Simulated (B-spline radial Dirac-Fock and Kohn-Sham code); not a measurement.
What relativity does to the binding energies of Sg

System: the free seaborgium atom, configuration [Rn] 5f14 6d4 7s2 (predicted ground configuration).

Both columns are ΔSCF binding energies of the configuration average from a radial B-spline solver: non-relativistic Hartree-Fock with a point nucleus, and Dirac-Fock with a finite nucleus and the Coulomb interaction alone, averaged over the two j levels with weights 2j+1.

```
shell  Hartree-Fock (eV)  Dirac-Fock (eV)  shift (eV)  shift (%)
   1s           135514.7         165970.6   +30455.93     +22.47
   2s            24348.3          33010.8    +8662.48     +35.58
   2p            23639.8          26673.0    +3033.26     +12.83
   3s             6494.4           8775.0    +2280.58     +35.12
   3p             6138.1           7023.3     +885.26     +14.42
   3d             5478.9           5448.5      -30.43      -0.56
   4s             1802.4           2461.9     +659.45     +36.59
   4p             1628.4           1878.0     +249.60     +15.33
   4d             1304.2           1292.8      -11.38      -0.87
   4f              848.5            778.9      -69.62      -8.20
   5s              431.1            610.8     +179.64     +41.67
   5p              356.0            416.7      +60.71     +17.06
   5d              220.7            211.5       -9.18      -4.16
   5f              51.38            34.22      -17.16     -33.40
   6s              66.98            101.2      +34.26     +51.15
   6p              42.29            49.67       +7.38     +17.45
   6d               9.74             6.27       -3.47     -35.61
   7s               5.44             8.19       +2.75     +50.54
```

Relativity binds 1s, 2s, 2p, 3s, 3p, 4s, 4p, 5s, 5p, 6s, 6p, 7s more strongly, among those listed most of all 6s in relative terms, and 3d, 4d, 4f, 5d, 5f, 6d more weakly, because the contracted s and p shells screen the nucleus better.

Values without a named source are computed, but for edge energies of neutral atoms, which are taken from tables.
